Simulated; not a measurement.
```yaml
crystal:
  periodic: [false, false, false]
  atoms:
    - {symbol: Si, position_ang: [-0.722587, -0.815909, 2.075941]}
    - {symbol: Si, position_ang: [2.072459, -0.823637, -0.723554]}
    - {symbol: Si, position_ang: [-0.651095, 1.863140, -0.655302]}
    - {symbol: Si, position_ang: [-2.058510, 0.496921, 0.648129]}
    - {symbol: Si, position_ang: [0.646224, 0.489363, -2.060977]}
    - {symbol: Si, position_ang: [0.746376, -2.063389, 0.750959]}
    - {symbol: H, position_ang: [-1.568569, -1.747222, 2.906299]}
    - {symbol: H, position_ang: [0.020570, 0.103722, 3.017174]}
    - {symbol: H, position_ang: [2.899005, -1.759627, -1.568098]}
    - {symbol: H, position_ang: [3.017322, 0.095527, 0.015563]}
    - {symbol: H, position_ang: [-1.456170, 2.851341, -1.461729]}
    - {symbol: H, position_ang: [0.267204, 2.634925, 0.259260]}
    - {symbol: H, position_ang: [-2.849190, -0.406789, -0.263319]}
    - {symbol: H, position_ang: [-3.026049, 1.331547, 1.449523]}
    - {symbol: H, position_ang: [-0.268999, -0.413997, -2.847656]}
    - {symbol: H, position_ang: [1.448468, 1.318983, -3.032097]}
    - {symbol: H, position_ang: [1.483550, -3.154890, 1.489884]}
basis:
  gaussian: {orbitals: def2-TZVPD, initial_orbitals: start.molden}
magnetization: {spin_polarized: true, initial_magnetization: 1}
hamiltonian: {xc: hse06, dispersion: d4}
scf: {omitted_lower_state_checks: [starts]}
output: {orbitals: {seedname: orbitals}}
```

The file start.molden holds the orbitals of an earlier run on this structure, at another level or in another basis.

```sh
$ dft run in.yaml --threads 4 --pin off --events-out ev --progress --plain --max-ram 4787MiB
```

(1) Does this run fit into the memory that it is given?

## Answers

(1) No. It has 357 basis functions, and the program plans for 6 GiB where 5 GiB are given.

The run behind this (17 atoms in its input) lasted 3.3 s of wall time on 4 threads of Intel Xeon 6975P-C. The host was shared, so the time is rough. The program was a development build.
